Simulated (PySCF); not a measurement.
AlClF2H2O, neutral, multiplicity 1. Atoms are numbered in the order given.

```xyz
7

Al     0.1965     0.2505     0.0000
F      0.8835     0.7882    -1.4242
F      0.8835     0.7882     1.4242
Cl    -1.8507    -0.1781     0.0000
O      1.1861    -1.4349     0.0000
H      1.7581    -1.4686     0.7820
H      1.7581    -1.4686    -0.7820
```
Charge 0, spin multiplicity 1.

The structure is a stationary point at PBE0-D3(BJ)/def2-SVP.

These are PBE0/def2-TZVP run with PySCF values and carry that method's errors.

The molecule is in vacuum.

```json
{
 "total_energy": "-978.62312 hartree",
 "point_group": "Cs",
 "highest_occupied_level": "-9.01 eV",
 "lowest_empty_level": "-0.83 eV",
 "orbital_gap": "8.18 eV",
 "dipole_moment": "5.08 D",
 "quadrupole, principal values (traceless, Buckingham form, about the centre of nuclear charge)": "-9.63, -7.17, 16.80 D·Å",
 "mean_static_polarisability": "37.2 bohr³ (5.52 Å³)",
 "polarisability_principal_values": "33.8, 34.8, 43.1 bohr³"
}
```
